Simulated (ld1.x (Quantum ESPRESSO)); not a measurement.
## polonium: TM pseudisation with PBE, scalar-relativistic reference atom.

ld1.x (Quantum ESPRESSO) 7.5 input, shortened:

```
&input
   title='Po', zed=84., rel=1, dft='PBE', iswitch=3,
   config='[Xe] 4f14 5d10 6s2 6p4'
 /
 &inputp
   pseudotype=2, tm=.true., lloc=-2, rcloc=1.70,
   nlcc=.true.
 /
2
6S  1  0   2.00   0.00  1.50  1.50  0.0
6P  2  1   4.00   0.00  2.10  2.10  0.0
 &test
   configts(1)='6s2 6p4'
 /
```

All-electron outer shells of the reference configuration (PBE, scalar-relativistic, ld1.x):

| shell | level (eV) | outermost node (bohr) | outermost maximum (bohr) |
| --- | --- | --- | --- |
| 5p | -106.19 | 0.47 | 0.83 |
| 5d | -33.23 | 0.50 | 0.99 |
| 6s | -16.91 | 0.96 | 1.79 |
| 6p | -5.62 | 1.11 | 2.30 |

**Question.** Estimate the cutoffs (Ry, on a coarse ladder) from which the occupation-weighted sum of valence levels, in a spherical-Bessel basis at the reference potential, stays within 10 and 1 mRy of its value at 400 Ry.

**Answer.** 55 Ry and 140 Ry.

**Question.** What does a ghost test show?

**Answer.** Ghost state, extra bound levels that the all-electron valence spectrum of the same l lacks: d at -4.9 eV. A true bound ghost makes a file unfit for plane-wave use.

**Question.** Which valence shell sets the plane-wave cutoff?

**Answer.** 6s: its level needs 110 Ry to come within 1 mRy, against 15 Ry for 6p.

**Question.** Tests: 6s2 6p3; 6s2 6p2; 6s2 6p1; 6s2 6p3.5; 6s0 6p6; 6s1 6p5; 6s2 6p0. Which has the largest error in its energy relative to the reference configuration, and how large is it?

**Answer.** 6s2 6p0, with -343 meV (all-electron minus pseudo) on +86.31 eV.

Run time: the run behind this took 1.6 s of wall time on one thread (processor not recorded).
